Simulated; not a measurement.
The numbers below are computed, except where a source is named.
Task: Ds, 110 electrons, occupied as [Rn] 5f14 6d10 (a chosen configuration; the ground configuration is not known). Level of theory: scalar-relativistic Kohn-Sham, r2SCAN, spin-polarised, spherical densities, finite nucleus; meta-GGA in the generalised Kohn-Sham scheme; Fermi nuclear charge, rms radius 6.05 fm (estimated from 0.836 A^(1/3) + 0.57 fm) (a radial shooting solver on a logarithmic mesh with Libxc functionals). Some entries of the table are withheld. Estimate them.

| orbital | occ. | eigenvalue (eV) | <r> (bohr) | r(max) (bohr) |
|---|---|---|---|---|
| 1s | 2 | -183100.2 | (1) | 0.005533 |
| 2s | 2 | -36978.25 | 0.04261 | 0.03554 |
| 2p | 6 | -28143.09 | 0.04255 | 0.03264 |
| 3s | 2 | -9872.143 | 0.1110 | 0.1026 |
| 3p | 6 | -7503.211 | 0.1201 | 0.1105 |
| 3d | 10 | -6003.646 | 0.1108 | (2) |
| 4s | 2 | -2792.391 | 0.2370 | 0.2274 |
| 4p | 6 | -2023.856 | 0.2644 | 0.2528 |
| 4d | 10 | -1450.433 | 0.2731 | 0.2556 |
| 4f | 14 | (3) | 0.2601 | 0.2162 |
| 5s | 2 | -704.8004 | 0.4715 | 0.4557 |
| 5p | 6 | (4) | 0.5425 | 0.5190 |
| 5d | 10 | -245.5077 | 0.6138 | 0.5713 |
| 6s | 2 | -118.1497 | 0.9795 | 0.9137 |
| 5f | 14 | -54.9526 | 0.7520 | 0.6385 |
| 6p | 6 | -52.5644 | 1.236 | 1.111 |
| 7s | 0 | -7.4336 | 2.682 | 2.242 |
| 6d | 10 | (5) | 1.972 | 1.499 |

Result: 
(1) 1s <r> (bohr): 0.01016
(2) 3d r(max) (bohr): 0.09155
(3) 4f eigenvalue (eV): -910.6401
(4) 5p eigenvalue (eV): -452.5923
(5) 6d eigenvalue (eV): -4.9165

Run time: the run behind this took 0.38 s (wall time) on one thread (processor not recorded).
